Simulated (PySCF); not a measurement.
C2H4AlCl2NO, neutral, multiplicity 1. Atoms are numbered in the order given.

```xyz
11

Al     0.5317     0.2149    -0.5736
Cl     1.0700     1.9189     0.6001
Cl     1.6687    -1.5436    -0.1422
O     -0.0291     0.4640    -2.1881
H      0.5949     0.7212    -2.8839
C     -3.4482    -0.9074     1.4519
C     -2.2147    -0.5511     0.7848
N     -1.2212    -0.2652     0.2521
H     -3.3684    -1.9317     1.8676
H     -4.2892    -0.8728     0.7312
H     -3.6482    -0.1953     2.2774
```

Geometry optimised at PBE-D3(BJ)/def2-SVP. The values are those of a single conformer.

The numbers are results of B3LYP/def2-TZVP run with PySCF, not measurements.

Atomic charges (e):

```csv
atom,Löwdin,IAO
Al1,-0.97,1.05
Cl2,0.22,[?]
Cl3,0.22,[?]
O4,-0.16,[?]
H5,0.18,0.36
C6,-0.24,[?]
C7,-0.04,0.29
N8,0.28,-0.18
H9,0.17,[?]
H10,0.17,[?]
H11,0.17,[?]
```

Question: What belongs in the gaps? (The exact figures need the calculation; the answer reports its results.)

Answer: 
- Cl2, IAO: -0.42
- Cl3, IAO: -0.42
- O4, IAO: -0.85
- C6, IAO: -0.44
- H9, IAO: 0.21
- H10, IAO: 0.20
- H11, IAO: 0.21
